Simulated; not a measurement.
Task: These are the eigenvalues of the occupied orbitals of an atom or ion with whole-number occupations (eV). Method: Dirac Kohn-Sham, PBEsol, spin-unpolarised, spherical densities, finite nucleus; Fermi nuclear charge, rms radius of each element as measured or else 0.836 A^(1/3) + 0.57 fm; computed with a radial shooting solver on a logarithmic mesh with Libxc functionals.

| orbital | eigenvalue |
|---|---|
| 1s1/2 | -109640.4 |
| 2s1/2 | -20320.89 |
| 2p1/2 | -19600.93 |
| 2p3/2 | -16170.19 |
| 3s1/2 | -5100.662 |
| 3p1/2 | -4769.246 |
| 3p3/2 | -3983.587 |
| 3d3/2 | -3447.017 |
| 3d5/2 | -3285.701 |
| 4s1/2 | -1290.325 |
| 4p1/2 | -1141.300 |
| 4p3/2 | -938.7173 |
| 4d3/2 | -698.0896 |
| 4d5/2 | -660.6035 |
| 4f5/2 | -344.8821 |
| 4f7/2 | -335.3245 |
| 5s1/2 | -293.1089 |
| 5p1/2 | -236.1990 |
| 5p3/2 | -189.6627 |
| 5d3/2 | -106.0404 |
| 5d5/2 | -99.1899 |
| 6s1/2 | -56.9373 |
| 6p1/2 | -40.2824 |
| 6p3/2 | -32.0822 |
| 7s1/2 | -12.0264 |
| 7p1/2 | -8.3204 |
| 7p3/2 | -7.1286 |

Which element is it, and in what charge state? The configuration may be excited. Open shells, if any, are shared by 2j + 1.

Result: Z = 90, thorium, charge +1: Th+ in [Rn] 7s1 7p2. The list shows which subshells hold electrons but not how many an open one holds; the 1s level, -4029.2 hartree, gives Z - s = 89.8 by -(Z - s)^2/2, which with screening and relativity narrows Z to a few neighbours, and the depths of the outer levels then fix element, charge and occupations together.

Time and hardware: the calculation behind this took 0.19 s of wall time on one thread (processor not recorded).
